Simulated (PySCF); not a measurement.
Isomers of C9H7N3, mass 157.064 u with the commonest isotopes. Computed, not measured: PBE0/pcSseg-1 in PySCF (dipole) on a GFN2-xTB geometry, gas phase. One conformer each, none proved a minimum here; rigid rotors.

Question: Order these by radius of gyration √(Σ m r²/M), largest first.
A. `CN1N=C(C#N)C2=CC=CC=C21`
B. `[cH:1]1[cH:2][cH:3][c:4](-[c:5]2[n:6][cH:7][n:8][cH:9][n:10]2)[cH:11][cH:12]1` with C3–C4–C5–N6 180°
C. `[cH:1]1[cH:2][cH:3][c:4](-[c:5]2[cH:6][n:7][n:8][n:9][cH:10]2)[cH:11][cH:12]1` with C3–C4–C5–C6 143°

Answer: C (2.594 Å), B (2.543 Å), A (2.387 Å).

Question: Order these by dipole moment, smallest first.
A. `CN1N=C(C#N)C2=CC=CC=C21`
B. `[cH:1]1[cH:2][cH:3][c:4](-[c:5]2[cH:6][n:7][n:8][n:9][cH:10]2)[cH:11][cH:12]1` with C3–C4–C5–C6 143°
C. `[cH:1]1[cH:2][cH:3][c:4](-[c:5]2[n:6][cH:7][n:8][cH:9][n:10]2)[cH:11][cH:12]1` with C3–C4–C5–N6 180°

Answer: C (1.42 D), B (6.32 D), A (6.55 D).

Question: Order these by rotational constant C, smallest first.
A. `[cH:1]1[cH:2][cH:3][c:4](-[c:5]2[cH:6][n:7][n:8][n:9][cH:10]2)[cH:11][cH:12]1` with C3–C4–C5–C6 143°
B. `c1cc2c(cc1)c(nn2C)C#N`
C. `[cH:1]1[cH:2][cH:3][c:4](-[c:5]2[n:6][cH:7][n:8][cH:9][n:10]2)[cH:11][cH:12]1` with C3–C4–C5–N6 180°

Answer: A (485.7 MHz), C (497.5 MHz), B (566.0 MHz).

| SMILES | point group | Ia (u·Å²) | Ib (u·Å²) | Ic (u·Å²) | κ | μa (D) | μb (D) | μc (D) |
| --- | --- | --- | --- | --- | --- | --- | --- | --- |
| c1ccc(-c2ncncn2)cc1 | C2v | 164.77 | 850.98 | 1015.75 | -0.93 | 1.42 | 0.00 | 0.00 |
| Cn1nc(C#N)c2ccccc21 | Cs | 365.28 | 530.87 | 892.96 | -0.06 | 6.12 | 2.34 | 0.00 |
| c1ccc(-c2cnnnc2)cc1 | C2 | 165.41 | 908.51 | 1040.46 | -0.95 | 6.32 | 0.00 | 0.01 |

Timing: 3 timed runs behind this (PBE0/pcSseg-1 NMR shielding; inputs of 19 atoms) took 37 to 96 s of wall time each, on one thread (processor not recorded).
